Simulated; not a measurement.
Values are calculated unless marked as measured or tabulated.
The radium ion Ra+, 87 electrons, occupied as [Rn] 7s0.5 7p0.5 (fractional occupations, a model configuration). Code: a radial shooting solver on a logarithmic mesh with Libxc functionals. Model: Dirac Kohn-Sham, PBE, spin-unpolarised, spherical densities, point nucleus; open shells fill j = l - 1/2 first.

Normalised radial functions P(r) = r R(r) (large component), r in bohr:

```
   r/bohr * 6s1/2 (the largest magnitude, 0.858, reaches the edge; | marks zero)
 0.002498                             |  *
 0.003496                             |  *
 0.004852                             |   *
 0.006736                             |   *
 0.009351                             |  *
  0.01298                             | *
  0.01816                            *|
  0.02522                          *  |
    0.035                        *    |
  0.04859                        *    |
  0.06746                             *
  0.09439                             |     *
    0.131                             |      *
   0.1819                            *|
   0.2525                   *         |
   0.3534                         *   |
   0.4905                             |           *
   0.6809                             |             *
   0.9453                      *      |
    1.312  *                          |
    1.836   *                         |
    2.549                *            |
    3.539                          *  |
    4.912                             *
    6.819                             *
    9.542                             *
    13.25                             *
    18.39                             *
```

6s1/2: eigenvalue -40.898 eV, 5 radial nodes at r = 0.0166, 0.0679, 0.174, 0.387, 0.859 bohr, <r> = 1.68 bohr, 90 % of the charge inside 2.39 bohr.

Time and hardware: the calculation behind this took 0.17 s on one thread (processor not recorded).
